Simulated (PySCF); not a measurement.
## From a computed spectrum to the compound

A species of 7 atoms with charge -1 has these harmonic modes (BP86, small Gaussian bases with core potentials, PySCF 2.14.0):

```csv
cm⁻¹,km/mol,symmetry
47,0.1,a1
95,14.1,b1
107,0.0,a2
124,10.5,b2
189,1.6,a1
248,115.8,b2
281,130.0,a1
582,25.3,b2
584,67.7,a1
618,0.0,a2
619,81.7,b1
1938,9.6,b2
1940,0.2,a1
3338,1.2,b2
3338,0.1,a1
```

Problem. Which species is it, and in which structure?

Solution. [Tl(CCH)2]− (singlet):
```xyz
7

Tl   -0.2844   -0.2541    0.0000
C     0.9250    0.8263    1.8312
C     1.3563    1.2117    2.9349
H     1.7581    1.5706    3.8762
C     0.9250    0.8263   -1.8312
C     1.3563    1.2117   -2.9349
H     1.7581    1.5706   -3.8762
```
Ideal gas at 298.15 K and 1 bar: S = 384.1 J/(mol K), Cp = 105.6 J/(mol K), H − H(0 K) = 23.4 kJ/mol (rigid rotor, harmonic modes, spin degeneracy alone; the modes under 60 cm⁻¹ make these uncertain). 
 The answer isn't unique; the calculation gave this one.

The PySCF run behind this (7 atoms in its input) needed 47 s (wall time) on 2 threads of Arm Neoverse V2. The host was shared with other jobs.
